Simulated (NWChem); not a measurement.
Program: NWChem. System: C₂H₅NOSi, charge 0, spin multiplicity 1, at a geometry optimised with PBE/def2-SVP. The structure started from a generated list of species. Level: RHF/def2-TZVP.

Part of the output:

```
             Northwest Computational Chemistry Package (NWChem) 7.3.0
             --------------------------------------------------------

                                NWChem Input Module
                                -------------------

 Scaling coordinates for geometry "geometry" by  1.889725989
 (inverse scale =  0.529177249)

                             Geometry "geometry" -> ""
                             -------------------------

 Output coordinates in angstroms (scale by  1.889725989 to convert to a.u.)

  No.       Tag          Charge          X              Y              Z
 ---- ---------------- ---------- -------------- -------------- --------------
    1 Si                  14.0000     1.55859100     0.45143900     0.01272800
    2 C                    6.0000    -0.04826100    -0.53511100     0.36143800
    3 N                    7.0000    -1.14879200     0.27239500     0.90374700
    4 C                    6.0000    -1.71362000     0.02766400    -0.23985300
    5 O                    8.0000    -0.81508200    -0.76386800    -0.90181600
    6 H                    1.0000     1.18140200     1.67918700    -0.76076000
    7 H                    1.0000     2.18831500     0.81821700     1.32528700
    8 H                    1.0000     2.50779600    -0.40277200    -0.77887500
    9 H                    1.0000     0.10794300    -1.50284700     0.88599700
   10 H                    1.0000    -2.67223900     0.33693900    -0.69105400

 Effective nuclear repulsion energy (a.u.)     216.8666802907

            Nuclear Dipole moment (a.u.)
            ----------------------------
        X                 Y               Z
 ---------------- ---------------- ----------------
     0.0000094486     0.0000170075    -0.0000037795


 Summary of "ao basis" -> "" (spherical)
 ------------------------------------------------------------------------------
       Tag                 Description            Shells   Functions and Types
 ---------------- ------------------------------  ------  ---------------------
 *                         def2-tzvp                  on all atoms

 Summary of "ao basis" -> "ao basis" (spherical)
 ------------------------------------------------------------------------------
       Tag                 Description            Shells   Functions and Types
 ---------------- ------------------------------  ------  ---------------------
 Si                        def2-tzvp                13       37   5s5p2d1f
[...]
    46      0.183137   2 C  px              141      0.182522   5 O  pz

 Vector   23  Occ=2.000000D+00  E=-4.036797D-01
              MO Center= -9.0D-01, -1.2D-02,  3.0D-01, r^2= 2.3D+00
   Bfn.  Coefficient  Atom+Function         Bfn.  Coefficient  Atom+Function
  ----- ------------  ---------------      ----- ------------  ---------------
    75      0.224344   3 N  py               78      0.215523   3 N  py
   106      0.171136   4 C  py              109      0.171080   4 C  py
    81      0.155978   3 N  py

 Vector   24  Occ=0.000000D+00  E= 1.173192D-01
              MO Center=  1.9D+00,  5.7D-01, -2.6D-02, r^2= 6.6D+00
   Bfn.  Coefficient  Atom+Function         Bfn.  Coefficient  Atom+Function
  ----- ------------  ---------------      ----- ------------  ---------------
    42      3.652058   2 C  s                 5     -1.759333   1 Si s
    18      1.619202   1 Si px               19      1.471141   1 Si py
    49      0.789673   2 C  px              182     -0.615262   9 H  s
   164     -0.555783   6 H  s                50      0.483981   2 C  py
    20     -0.474028   1 Si pz               15      0.355943   1 Si px

 Vector   25  Occ=0.000000D+00  E= 1.347239D-01
              MO Center= -9.3D-01, -2.9D-01,  2.0D-01, r^2= 5.3D+00
   Bfn.  Coefficient  Atom+Function         Bfn.  Coefficient  Atom+Function
  ----- ------------  ---------------      ----- ------------  ---------------
   182      1.544022   9 H  s                42     -1.173575   2 C  s
   176      0.685099   8 H  s                50      0.678174   2 C  py
   112     -0.587013   4 C  py               51     -0.515434   2 C  pz
    20      0.511798   1 Si pz              113      0.424651   4 C  pz
     5     -0.402529   1 Si s                73     -0.388960   3 N  s

 Vector   26  Occ=0.000000D+00  E= 1.469066D-01
              MO Center=  1.8D+00, -1.5D-01,  1.7D-01, r^2= 6.0D+00
   Bfn.  Coefficient  Atom+Function         Bfn.  Coefficient  Atom+Function
  ----- ------------  ---------------      ----- ------------  ---------------
    18      1.822126   1 Si px              164      1.653320   6 H  s
    50      1.372132   2 C  py                5     -1.356738   1 Si s
    20      1.139755   1 Si pz              182      1.134392   9 H  s
    19     -0.902319   1 Si py              170     -0.862202   7 H  s
    73     -0.587268   3 N  s                42      0.570730   2 C  s

 center of mass
 --------------
 x =  -0.07215886 y =  -0.02013491 z =   0.00057161

 moments of inertia (a.u.)
 ------------------
         201.853300528829         -95.283693165579         -16.083271494601
         -95.283693165579         653.261635787280         -38.464188448361
         -16.083271494601         -38.464188448361         634.101035026050

  Mulliken analysis of the total density
  --------------------------------------

    Atom       Charge   Shell Charges
 -----------   ------   -------------------------------------------------------
    1 Si  14    13.66   2.00  0.58  1.39  0.81  0.43  4.12  1.73  0.53  1.41  0.32  0.13  0.18  0.03
    2 C    6     5.88   0.85  1.12  0.48  0.72 -0.04  1.14  1.27  0.16  0.03  0.13  0.01
    3 N    7     7.46   0.82  1.16  0.55  0.90  0.31  1.41  1.64  0.60  0.01  0.06  0.00
    4 C    6     5.71   0.86  1.12  0.52  0.53  0.09  1.15  1.04  0.21  0.05  0.12  0.02
    5 O    8     8.43   0.79  1.18  0.57  0.97  0.32  1.82  2.04  0.69  0.00  0.04  0.00
    6 H    1     1.04   0.24  0.56  0.23  0.01
    7 H    1     1.04   0.24  0.56  0.23  0.01
    8 H    1     1.04   0.24  0.56  0.24  0.01
    9 H    1     0.88   0.26  0.50  0.10  0.02
   10 H    1     0.85   0.26  0.48  0.09  0.02

       Multipole analysis of the density wrt the origin
       ------------------------------------------------

     L   x y z        total         open         nuclear
     -   - - -        -----         ----         -------
     0   0 0 0     -0.000000      0.000000     46.000000

     1   1 0 0      0.053458      0.000000      0.000009
     1   0 1 0     -0.133348      0.000000      0.000017
     1   0 0 1     -0.268238      0.000000     -0.000004

     2   2 0 0    -25.096165      0.000000    306.471368
     2   1 1 0     -0.321150      0.000000     50.755970
     2   1 0 1      2.733094      0.000000     11.579181
     2   0 2 0    -28.734262      0.000000     56.375010
     2   0 1 1     -2.638258      0.000000     16.679073
     2   0 0 2    -31.275181      0.000000     62.704642

 Task  times  cpu:      147.9s     wall:      147.9s

 Total times  cpu:      147.9s     wall:      147.9s
```

**Question.** Write an NWChem input that would produce this output.

**Answer.** One answer among several that fit: 
```
start mol
memory heap 200 mb stack 800 mb global 1000 mb
geometry units angstroms nocenter noautoz noautosym
  Si     1.558591     0.451439     0.012728
  C     -0.048261    -0.535111     0.361438
  N     -1.148792     0.272395     0.903747
  C     -1.713620     0.027664    -0.239853
  O     -0.815082    -0.763868    -0.901816
  H      1.181402     1.679187    -0.760760
  H      2.188315     0.818217     1.325287
  H      2.507796    -0.402772    -0.778875
  H      0.107943    -1.502847     0.885997
  H     -2.672239     0.336939    -0.691054
end
basis spherical
  * library def2-tzvp
end
scf
  rhf
  nopen 0
  maxiter 100
  thresh 1e-7
  semidirect memsize 60000000 filesize 0
end
task scf energy
```
